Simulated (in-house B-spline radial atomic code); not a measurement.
Atomic self-consistent-field run: U7+. Method: scalar-relativistic (X2C) BHandHLYP, spin-polarised, spherical fractional occupations, Fermi nucleus of rms radius 5.8571 fm. Calculated with a B-spline radial code for spherical atoms.

Command:
```bash
python run_scf.py task.json out
```
Settings (nuclear radius in fm, mass in u):
```
Z                92
configuration    [Xe] 4f14 5d10 6s2 6p5
hamiltonian      x2c
method           bhandhlyp
spin_polarised   True
nucleus          fermi
rms_radius       5.8571
atomic_mass      238.05079
speed_of_light   137.035999084
```

Output (hartree, bohr):
```
 radial grid: 67 intervals, B-splines of order 8, outer radius 24.9351 bohr

 iter        energy (Eh)    residual
    1      -27964.202981    1.37e+00
    2      -27975.416052    3.73e-01
    3      -27977.238941    1.04e-01
    4      -27977.377852    3.23e-02
    5      -27977.395004    1.06e-02
    6      -27977.396529    2.08e-03
    7      -27977.396604    2.06e-04
    8      -27977.396604    2.07e-05
    9      -27977.396604    7.30e-07

 total energy                    -27977.39660
 kinetic                           34261.4210
 electron-nucleus                 -71941.2080
 Hartree                           10184.1436
 exact exchange                     -237.3731
 exchange-correlation               -244.3802

 orbital      occ     eigenvalue          <r>       <r^2>       <1/r>       r_max
 1s up      1.000     -4261.2844    0.0127118 0.000233576     141.627    0.007051
 1s down    1.000     -4261.2810    0.0127118 0.000233575     141.628    0.007051
 2s up      1.000      -802.6166    0.0562846  0.00382788     33.8891     0.04807
 2s down    1.000      -802.6150    0.0562845  0.00382787      33.889     0.04807
 2p up      3.000      -673.1193    0.0525564  0.00340378     24.7728     0.04039
 2p down    3.000      -673.1163    0.0525566   0.0034038     24.7727     0.04039
 3s up      1.000      -206.8443     0.147087   0.0249239     11.9572      0.1368
 3s down    1.000      -206.8417     0.147088   0.0249239     11.9571      0.1368
 3p up      3.000      -170.4804     0.150796   0.0265121     9.58476      0.1388
 3p down    3.000      -170.4769     0.150797   0.0265125     9.58463      0.1388
 3d up      5.000      -136.4303     0.138293   0.0223682     8.66162      0.1139
 3d down    5.000      -136.4284     0.138293   0.0223682     8.66163      0.1139
 4s up      1.000       -56.1122      0.31997    0.115688     5.01073       0.305
 4s down    1.000       -56.1073     0.319976    0.115691      5.0105       0.305
 4p up      3.000       -44.0614     0.342811    0.133612      4.1855      0.3242
 4p down    3.000       -44.0560     0.342822    0.133619     4.18524      0.3243
 4d up      5.000       -31.1541     0.357355    0.147019     3.71711      0.3287
 4d down    5.000       -31.1505      0.35734    0.147005     3.71724      0.3287
 5s up      1.000       -15.3590     0.667621    0.497742     2.18117      0.6346
 5s down    1.000       -15.3469     0.667821    0.498022     2.18024      0.6347
 5p up      3.000       -11.5305     0.744664    0.621489     1.83788         0.7
 5p down    3.000       -11.5188     0.744836    0.621669     1.83691      0.7003
 4f up      7.000       -17.7640     0.354263     0.14682     3.35347      0.2859
 4f down    7.000       -17.7612     0.354242    0.146802     3.35363      0.2859
 5d up      5.000        -7.1896     0.869032    0.854414     1.52121      0.7919
 5d down    5.000        -7.1790     0.867403    0.850817     1.52368      0.7917
 6s up      1.000        -4.9640      1.39036     2.14418    0.972879       1.315
 6s down    1.000        -4.8856      1.38732     2.13639    0.977345       1.312
 6p up      3.000        -3.8196      1.59844     2.83667    0.818187       1.505
 6p down    2.000        -3.6900      1.60708     2.86931    0.813545       1.508
```


Caution: exact exchange at fractional occupations of open shells leaves self-interaction of up to several eV.

One-electron X2C: radii and densities carry no picture-change correction, so inner-shell <1/r> comes out high (for 1s by about 2 % at Z = 33, 5 % at 54, 10 % at 75, 30 % at 118) and <r> low.

Run time: the calculation behind this took 0.38 s of wall time on one thread (processor not recorded).
